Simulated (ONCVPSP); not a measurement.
**PBE ONCV dataset for Ra (Z = 88), scalar-relativistic all-electron reference.**

Ra (Z = 88), optimised norm-conserving Vanderbilt (ONCV), made with ONCVPSP 4.0.1 (PBE, scalar-relativistic). Core [Xe] 4f14 5d10, reference 6s2 6p6 7s1.5 (charge +0.5). Waves: 6s+7s: rc 3.05 bohr, ncon 4, nbas 7, qcut 4.9 1/bohr, 3 projectors, debl 0.85 Ha; 6p: rc 2.55 bohr, ncon 5, nbas 10, qcut 5.8 1/bohr, 2 projectors, debl 3 Ha; d scattering state at 0.02 Ha: rc 3.05 bohr, ncon 4, nbas 9, qcut 3.3 1/bohr, 2 projectors, debl 0.5 Ha. Local part: polynomial inside 1.60 bohr (lpopt 5, dvloc0 2 Ha). Core correction: Teter function, parameters optimised by the program.

In the d channel the program set the typed energies aside and used 0.050, 0.550 Ha.

Poles of the logarithmic derivatives, all-electron (AE) and pseudo (PS). Narrow ghost or core levels that the grid stepped over were put in at their known energies. s: poles at -1.3, 1.4 (AE) and -1.3, 1.4 (PS) Ha. p: poles at -0.2, 4.2 (AE) and -0.2, 4.1 (PS) Ha. d: poles at -2.6, 0.5, 3.6 (AE) and 0.5, 2.9, 4.8 (PS) Ha. Test radii: s 3.10, p 2.59, d 3.10 bohr.

- Cutoffs needed: 11 Ha and 13 Ha (the cutoffs (Ha) at which the residual kinetic energy of the hardest occupied pseudo-wave falls to 1 and 0.1 mHa per electron)
- Ghost test: no bound ghost flagged; GHOST(+) flagged for s at 65.0 eV, p at 136.7 eV
- Largest excitation error: -18 meV (all-electron minus pseudo) for 6s2 6p5 7s2, out of 4 test configurations
- rms error of d²Exc/dni dnj: 5.91 mHa without and 0.40 mHa with the model core

Timing: the ONCVPSP run behind this needed 5.9 s on one thread (processor not recorded).
